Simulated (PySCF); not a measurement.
SMILES C[N](C)[Bi]([CH3])[CH3] (C₄H₁₂BiN), singlet, GFN2-xTB optimised geometry.

```
18

Bi    -0.93    -1.46     0.00
C     -1.02    -1.59    -2.26
H     -1.34    -2.57    -2.57
H     -0.05    -1.38    -2.68
H     -1.74    -0.86    -2.62
C      1.34    -1.46     0.00
H      1.71    -1.04     0.93
H      1.70    -0.87    -0.83
H      1.69    -2.48    -0.10
N     -1.18     0.70     0.00
C     -0.24     1.45    -0.78
C     -1.36     1.26     1.31
H     -0.60     2.48    -0.90
H      0.76     1.49    -0.33
H     -0.16     1.00    -1.77
H     -0.44     1.27     1.91
H     -1.71     2.30     1.22
H     -2.12     0.69     1.85
```

Density from PySCF with PBE0/def2-SVP, def2 effective core potentials past Kr at that geometry. The core electrons that the potentials of Bi replace are not part of the density.

Minimum of the electron density along straight lines between bonded atoms, close to the bond critical point (lines longer than 1.1 times the sum of covalent radii, or with two minima, are not listed):

```csv
bond,length / Å,ρ at the minimum / e bohr⁻³,∇²ρ there / e bohr⁻⁵,position (fraction from the first atom)
Bi1–C2,2.265,0.094,0.10,0.52
C2–H3,1.083,0.275,-1.00,0.63
C2–H4,1.080,0.277,-1.01,0.63
C2–H5,1.081,0.276,-1.02,0.63
Bi1–C6,2.272,0.093,0.11,0.52
C6–H7,1.082,0.275,-1.00,0.63
C6–H8,1.080,0.277,-1.01,0.63
C6–H9,1.082,0.274,-0.99,0.63
Bi1–N10,2.171,0.099,0.29,0.52
N10–C11,1.438,0.278,-0.80,0.61
N10–C12,1.441,0.277,-0.79,0.60
C11–H13,1.095,0.275,-1.01,0.63
C11–H14,1.102,0.271,-0.96,0.62
C11–H15,1.087,0.281,-1.05,0.63
C12–H16,1.104,0.270,-0.95,0.62
C12–H17,1.094,0.276,-1.01,0.63
C12–H18,1.089,0.279,-1.04,0.63
```
